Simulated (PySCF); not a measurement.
PySCF calculation with GIAO PBE0/pcSseg-1 shieldings and GFN2-xTB structure; no relativistic terms, no solvent, rapidly exchanging positions averaged, one computed conformer.

Shifts are taken against calculated references (same method and geometry level): 1H (31.72 ppm) and 13C (186.93 ppm) against TMS. Shifts are as computed. Against solution values, carbons near 30 ppm lie about +3 ppm off and those near 130 ppm about +5 ppm; carbons on Cl a further +6 ppm. Of 1309 compounds with measured shifts, 239 miss one by over three times the rms of a fit or turn the order of signals round; such compounds aren't used in these exercises. Carbons bonded to Cl come out too deshielded.

Problem. Order these molecules by the shift of their most shielded carbon, lowest δ first.
A. F[C@@H]1C[C@H]1C(Cl)Cl
B. FC(F)=C(F)[C@@H]1C[C@@H](F)[SiH2]1
C. FC/C=C/C(Cl)Cl

Solution. A (17.9 ppm, three-membered-ring carbon), B (23.3 ppm, allylic sp3 CH bonded to Si), C (84.5 ppm, allylic sp3 CH2 bonded to F).

Problem. Order these molecules by the shift of their most shielded carbon-bound hydrogen, lowest δ first.
A. FC/C=C/C(Cl)Cl
B. FC(F)=C(F)[C@@H]1C[C@@H](F)[SiH2]1
C. FC(F)=C(F)[C@@H]1C[C@H](F)[SiH2]1
D. F[C@@H]1C[C@H]1C(Cl)Cl
E. CC(=O)[C@H]1C[Si@H](P)C1

Solution. D (0.71 ppm, hydrogen on a three-membered-ring carbon), E (1.14 ppm, hydrogen on an sp3 CH2 bonded to Si), C (2.41 ppm, hydrogen on an allylic sp3 CH bonded to Si), B (3.04 ppm, hydrogen on an sp3 CH2 in a ring), A (5.34 ppm, hydrogen on an allylic sp3 CH2 bonded to F).

Problem. How many 13C and 1H signals does each give (equivalence by symmetry and fast rotation, but not about amide C–N or C=N bonds)? `FC(F)=C(F)[C@@H]1C[C@H](F)[SiH2]1`, `F[C@@H]1C[C@H]1C(Cl)Cl`, `FC/C=C/C(Cl)Cl`, `CC(=O)[C@H]1C[Si@H](P)C1`, `FC(F)=C(F)[C@@H]1C[C@@H](F)[SiH2]1`

Solution. FC(F)=C(F)[C@@H]1C[C@H](F)[SiH2]1: 5 C, 6 H; F[C@@H]1C[C@H]1C(Cl)Cl: 4 C, 5 H; FC/C=C/C(Cl)Cl: 4 C, 4 H; CC(=O)[C@H]1C[Si@H](P)C1: 4 C, 6 H; FC(F)=C(F)[C@@H]1C[C@@H](F)[SiH2]1: 5 C, 6 H.

Run times: 5 timed runs behind this (PBE0/pcSseg-1 NMR shielding; inputs of 12 to 19 atoms) needed 16 to 72 s of wall time each (median 69 s), on one thread of Arm Neoverse N1 or Arm Neoverse V1. The hosts were shared with other jobs.
